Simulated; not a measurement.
Reactions of `C[Se][AsH2]`.

Program: an electronic-structure code. Geometries: PBE0-D4/def2-TZVP. ΔE: electronic, gas phase. CCSD(T)/CBS adds triple-zeta CCSD(T) − MP2 to the extrapolated MP2 energy (def2 sets, frozen cores). This one scheme is used for every species. For As, Ge, Se outer-core shells are correlated without core-valence functions, which leaves a few kJ/mol of doubt a bond. Scalar relativity is left out up to krypton. Each species was taken in one conformer, which may not be the lowest.

**Question.** Order these by ΔE at CCSD(T)/CBS, lowest first. (Estimate.)
A. `C[Se][AsH2]` + `CC#N` → `C[Se]CC#N` + `[AsH3]`
B. `C[Se][AsH2]` + `CCO` → `OCC[AsH2]` + `C[SeH]`
C. `C[Se][AsH2]` + PH₃ → `C[Se]P` + `[AsH3]`
D. `C[Se][AsH2]` + `[OH][GeH3]` → `C[Se][GeH2][OH]` + `[AsH3]`

**Answer.** D (-0.39 eV), C (+0.14 eV), B (+0.70 eV), A (+0.84 eV).

Largest T1 diagnostic: 0.013, for PH₃.

Wall times of runs on species here: PBE0-D4/def2-TZVP vibrational analysis (9 runs), 4.7 s to 3 min each. They ran on 2 to 4 threads of various Arm Neoverse and Intel Xeon processors (where recorded). Some shared hosts; development build.
